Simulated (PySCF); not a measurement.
Isomers of C4H12OSn, mass 195.991 u with the commonest isotopes. Theory: PBE0-D3(BJ)/def2-SVP geometry optimisation, gas phase, def2 core potentials past Kr (PySCF 2.14.0). One conformer each, none proved a minimum here; rigid rotors. Atoms past krypton carry def2 core potentials.

**Question.** Order these by radius of gyration √(Σ m r²/M), largest first.
A. `[O](C)[Sn]([CH3])([CH3])[CH3]` (Sn(OMe)Me3)
B. SnH2Me(OiPr), `[H][Sn]([H])([CH3])[O]C(C)C`
C. SnHMe2(OEt), `[H][Sn]([CH3])([CH3])[O]CC`

**Answer.** B (1.762 Å), C (1.698 Å), A (1.476 Å).

**Question.** Order these by out-of-plane moment Σ m c² = (Ia + Ib − Ic)/2, largest first.
A. SnH2Me(OiPr), `[CH3][SnH2][O]C(C)C`
B. `[CH3][Sn]([CH3])([CH3])[O]C` (Sn(OMe)Me3)
C. Sn(OtBu)H3 (`[H][Sn]([H])([H])[O]C(C)(C)C`)
D. SnHMe2(OEt) (`[H][Sn]([CH3])([CH3])[O]CC`)

**Answer.** B (107.53 u·Å²), C (59.31 u·Å²), D (33.09 u·Å²), A (17.52 u·Å²).

**Question.** Order these by dipole moment, smallest first.
A. SnHMe2(OEt), `CC[O][SnH]([CH3])[CH3]`
B. Sn(OtBu)H3 (`CC(C)(C)[O][SnH3]`)
C. Sn(OMe)Me3, `C[O][Sn]([CH3])([CH3])[CH3]`
D. SnH2Me(OiPr), `[CH3][SnH2][O]C(C)C`

**Answer.** B (1.29 D), D (1.45 D), A (1.95 D), C (2.15 D).

```
                      SMILES  point group  Ia (u·Å²)  Ib (u·Å²)  Ic (u·Å²)      κ  μa (D)  μb (D)  μc (D)
 [H][Sn]([H])([CH3])[O]C(C)C           C1     113.01     512.93     590.90  -0.93    1.28    0.49    0.49
[H][Sn]([H])([H])[O]C(C)(C)C      near Cs     118.72     545.25     545.35  -1.00    0.50    0.03    1.18
 C[O][Sn]([CH3])([CH3])[CH3]      near Cs     215.49     318.87     319.30  -0.99    1.48    0.33    1.53
  [H][Sn]([CH3])([CH3])[O]CC           C1     144.62     453.76     532.21  -0.87    1.67    1.01    0.01
```

Timing: 4 timed runs behind this (PBE0-D3(BJ)/def2-SVP geometry optimisation; inputs of 18 atoms) took 3.4 to 6.4 min of wall time each, on one thread of AMD EPYC or Intel Xeon at 2.5 GHz. The hosts were shared with other jobs, which can slow a run.
